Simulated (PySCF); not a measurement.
Species: C₇H₁₁S (doublet state).
Atom-mapped SMILES: `[CH3:1][S:2][CH2:3][C:4]12[CH2:5][C:6]([CH2:7]1)[CH2:8]2` (hydrogens: H9, H10, H11 on C1; H12, H13 on C3; H14, H15 on C5; H16, H17 on C7; H18, H19 on C8)

Cartesian coordinates in Å at the GFN2-xTB level; atoms count from 1:
```xyz
19
C7H11S angstrom
C      2.748   -0.033   -0.619
S      1.952    0.786    0.792
C      0.539   -0.335    1.045
C     -0.653   -0.013    0.169
C     -0.697    0.021   -1.365
C     -2.096    0.325   -0.808
C     -1.957   -0.836    0.183
C     -1.476    1.283    0.221
H      2.060   -0.076   -1.457
H      3.614    0.566   -0.878
H      3.062   -1.031   -0.326
H      0.257   -0.225    2.093
H      0.883   -1.355    0.866
H     -0.564   -0.924   -1.886
H     -0.180    0.839   -1.857
H     -2.554   -0.794    1.089
H     -1.909   -1.840   -0.228
H     -0.999    2.181   -0.156
H     -2.039    1.471    1.129
```

The hyperfine couplings belong to this conformer and change with its torsions.

Method used: UKS B3LYP, pcH-1 on C H S, non-relativistic, mean-field spin-orbit, GIAO (PySCF 2.14.0). One conformer (not necessarily the lowest) at the GFN2-xTB geometry, without solvent, vibrations or thermal averaging. The geometry wasn't refined by DFT: couplings that depend on bond lengths, twists or pyramidal angles can differ widely from those at the functional's own minimum. No stability test was run, so a lower SCF solution isn't excluded.

Problem. The isotropic 13C couplings, averaged over equivalent nuclei, are +334.3, +109.7, +75.1, +9.8 MHz. Assign them to C3; C4; C5/C7/C8; C6.

Solution. 
```tsv
site	a_iso (MHz)	ρ(0) (bohr⁻³)	position	distance from C6 (Å)	spin population	largest |T| (MHz)
C3	+109.7	+0.0975	3 bonds from C6	3.29	+0.07	14.9
C4	+75.1	+0.0668	2 bonds from C6	1.77	+0.02	5.2
C5/C7/C8	+9.8	+0.0087	1 bond from C6	1.54	+0.04	15.9
C6	+334.3	+0.2974	largest spin population	0.00	+0.79	127.7
```

ρ(0) is the spin density at the nucleus and T the dipolar tensor; a_iso includes a spin–orbit part; entries for several nuclei are means. Largest spin populations (Mulliken): C6 (+0.79) and C3 (+0.07). C6 is the only atom above +0.15. The angles at C6 add up to 270.2°, so it is pyramidal.

Means are taken over nuclei equivalent by connectivity, which assumes that they swap fast.

The run took 1.7 min (with the writing of density and orbital grids) on one thread, Arm Neoverse V2 (aarch64), no GPU, shared host with 96 logical CPUs at a one-minute load of 47, and the process peaked at 1.0 GiB of memory.
